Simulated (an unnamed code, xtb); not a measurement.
One start relaxed at several levels (xtb for GFN2-xTB, else the unnamed code in def2-TZVP; the unnamed code runs unrestricted): Al(Me)F (intended: SMILES [CH3][Al][F]), flat 2D drawing taken as the geometry.

```xyz
6

Al     0.8671    -0.8519     0.4207
C     -0.0933     0.4826    -0.4167
H     -0.6621     1.2730    -0.9126
H      0.7781     0.7219    -1.0346
H     -0.9653     0.2431     0.2017
F      0.0754    -1.8686     1.7414
```
Charge 0, spin multiplicity 2.

The start has about Cs symmetry, which a relaxation tends to keep; saddle points are then followed down their imaginary modes, and whether a run stops on one can hang on numerical noise. Bonds are judged by distance (1.2 times the sum of covalent radii, 1.32 for bridging hydrogen, 1.5 where pieces are held stiffly; atoms across a flat four-ring of two O, N, S or halogen bridges, and doubly bridged s-block atoms, are not joined).

The multiplicity alone is fixed; the levels may sit in different spatial states.

```tsv
level	first stationary point	lowering from it (kcal/mol)	final structure	point group	Al–C bonds (Å)	Al–F bonds (Å)	C–H bonds (Å)	lowest mode (cm⁻¹)	rough cost (core-s, shared machine)
GFN2-xTB	minimum	0.0	same bonds	Cs	2.026	1.665	1.092 to 1.093	38	-
PBE	saddle of order 2, 1324i, 291i cm⁻¹	55.2	same bonds	Cs	1.982	1.681	1.097 to 1.102	52	300
CAM-B3LYP	first-order saddle, 1346i cm⁻¹	59.2	same bonds	Cs	[?]	[?]	[?]	55	400
```

Estimate the withheld CAM-B3LYP entries.


- CAM-B3LYP, Al–C bonds (Å): 1.962
- CAM-B3LYP, Al–F bonds (Å): 1.659
- CAM-B3LYP, C–H bonds (Å): 1.089 to 1.093

GFN2-xTB: The run left the plane of its flat start without a push: numerical noise or an electronic solution of lower symmetry broke it.
GFN2-xTB: This xTB method has no spin polarisation; the multiplicity only sets the occupations.
PBE, CAM-B3LYP: At the end point <S²> = 0.75.  The drop is large because the flat saddle holds the four-coordinate carbon planar; it becomes tetrahedral on the way down.
